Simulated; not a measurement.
Input file for C₅HF₈InO₂ (`FC(F)(F)C1=CC(C(F)(F)F)=[O+][In-]([F])([F])[O]1`):

```yaml
crystal:
  periodic: [false, false, false]
  atoms:
    - {symbol: F, position_ang: [-2.148339, 2.676810, -0.541153]}
    - {symbol: C, position_ang: [-1.752953, 1.976830, 0.516530]}
    - {symbol: F, position_ang: [-2.824749, 1.621659, 1.216514]}
    - {symbol: F, position_ang: [-0.996780, 2.762217, 1.279011]}
    - {symbol: C, position_ang: [-1.000675, 0.716266, 0.049254]}
    - {symbol: C, position_ang: [0.319057, 0.540312, 0.449046]}
    - {symbol: C, position_ang: [1.093326, -0.556189, 0.087551]}
    - {symbol: C, position_ang: [2.545448, -0.635708, 0.595793]}
    - {symbol: F, position_ang: [2.874141, 0.409842, 1.349967]}
    - {symbol: F, position_ang: [2.704154, -1.738737, 1.318999]}
    - {symbol: F, position_ang: [3.377182, -0.682166, -0.439090]}
    - {symbol: O, position_ang: [0.778187, -1.543860, -0.625184]}
    - {symbol: In, position_ang: [-1.100902, -1.855994, -1.530448]}
    - {symbol: F, position_ang: [-2.001922, -3.311996, -0.653709]}
    - {symbol: F, position_ang: [-0.938084, -1.645834, -3.435614]}
    - {symbol: O, position_ang: [-1.712899, -0.029854, -0.671054]}
    - {symbol: H, position_ang: [0.766707, 1.295800, 1.073788]}
basis:
  gaussian: {orbitals: def2-TZVPP}
correlation: {method: ccsd_t}
output: {orbitals: {seedname: orbitals}}
```

```sh
$ dft run in.yaml --threads 11 --pin off --events-out ev --progress --plain --max-ram 174080MiB --backend cuda --devices 0, --max-vram 75GiB
```

The program prints (abridged):

```
Functional definition: HF
3668 factors; integrals over basis functions are off by at most 8.4e-4 eV
mean field evaluation 1: about -36041.3519 eV, gradient 8.4e1 eV
mean field evaluation 2: about -36041.9119 eV, gradient 8.5e1 eV
mean field evaluation 4: about -36054.2191 eV, gradient 6.6e0 eV
mean field evaluation 8: about -36054.3828 eV, gradient 8.1e-1 eV
mean field evaluation 16: about -36054.3846 eV, gradient 2.3e-6 eV
mean field -36054.38458646 eV, -1324.9741950127 hartree, gradient 2.3e-6 eV, S^2 0.000000; 0 other end points of the search recorded, 0 dependent functions left out
19 core orbitals not correlated: weight in the atoms' cores, before any rotation towards them, 1.000 or more for the frozen orbitals, at most 0.000 for the correlated occupied ones
reference -36054.38458646 eV, -1324.9741950127 hartree; 51, 51 occupied and 459, 459 virtual orbitals, 3668 factors
second order -94.58783790 eV of doubles, -0.00000000 eV of singles
cycle   1  -91.84417995 eV  change     2.7e0 eV  update   2.3e-1
cycle   2  -93.96760281 eV  change    -2.1e0 eV  update   7.5e-2
cycle   3  -94.45930874 eV  change   -4.9e-1 eV  update   3.9e-2
cycle   4  -94.41578056 eV  change    4.4e-2 eV  update   1.2e-2
cycle   5  -94.38462229 eV  change    3.1e-2 eV  update   5.8e-3
cycle   6  -94.39105481 eV  change   -6.4e-3 eV  update   2.1e-3
cycle   7  -94.39223276 eV  change   -1.2e-3 eV  update   8.2e-4
cycle   8  -94.39133366 eV  change    9.0e-4 eV  update   3.1e-4
cycle   9  -94.39121096 eV  change    1.2e-4 eV  update   1.2e-4
perturbative correction -3.50248750 eV, -0.1287140417 hartree
Total energy: -36152.27828492 eV, -1328.5717220766 hartree
```

It took 110 s on 11 threads of an AMD EPYC 7R13 on a shared host and a whole NVIDIA H100 80 GB, with 1.1 GiB of host memory at the peak.

Correlation energy per correlated electron: -0.960 eV. T1 diagnostic: 0.0161.
